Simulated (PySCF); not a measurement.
Species: C4H5F3.
Geometry (PBE0-D3(BJ)/def2-SVP, Å), atoms numbered from 1 in this order:
```
atom  x, y, z in Å
C1    -1.9798    0.4207    0.2462
C2    -0.7868   -0.0674    0.5804
C3     0.2404   -0.5303   -0.4032
C4     1.5940    0.1024   -0.1859
F5     2.4865   -0.3587   -1.0666
F6     2.0678   -0.1612    1.0385
F7     1.5490    1.4299   -0.3174
H8    -2.7008    0.7310    1.0065
H9    -2.2821    0.5283   -0.8006
H10   -0.5124   -0.1580    1.6377
H11    0.3938   -1.6199   -0.3265
H12   -0.0664   -0.3091   -1.4360
```

Jobs on this species (12 atoms, 56 electrons) with PySCF (density fitting). Hardware of each: one thread of an Arm Neoverse V2, on a shared host. Times come from a shared host and carry two figures at best. Peak memory is the resident size of the whole Python process, interpreter and libraries included.

```csv
level and settings,work,basis functions,SCF cycles,wall time,peak memory
"PBE0/pcSseg-1, IEF-PCM acetone","shieldings, charges and field gradients",144,?,?,?
"PBE0-D3(BJ)/def2-SVP, grid level 1",geometry optimisation from a GFN2-xTB start,123,?,?,?
"CAM-B3LYP/def2-SVPD, IEF-PCM dichloromethane","6 singlets by full TDDFT, polarisability",189,12,25 s,0.88 GiB
BHandHLYP/aug-pcX-1 (pcseg-1 on H),"K-edge TDA, 36 lines",256,13,22 s,0.89 GiB
"PBE0/pcSseg-1, IEF-PCM dichloromethane",shieldings,144,14,11 s,0.79 GiB
CAM-B3LYP/def2-SVPD,"6 singlets by full TDDFT, polarisability, dynamic polarisability",189,13,31 s,0.86 GiB
"CAM-B3LYP/def2-SVPD, IEF-PCM acetone","6 singlets by full TDDFT, polarisability",189,12,26 s,0.88 GiB
"PBE0-D3(BJ)/def2-SVP, grid level 1",geometry optimisation from a GFN2-xTB start shaken at random,123,60,40 s,0.52 GiB
```

Q: Fill in the missing figures.

A: 
- PBE0/pcSseg-1, IEF-PCM acetone; shieldings, charges and field gradients: 12 s, 0.79 GiB, 14 SCF cycles
- PBE0-D3(BJ)/def2-SVP, grid level 1; geometry optimisation from a GFN2-xTB start: 35 s, 0.52 GiB, 46 SCF cycles

Q: What do all jobs in the table cost together?

A: About 3.4 min; the longest takes about 20 % of that, and about 3.6 times as long as the shortest.
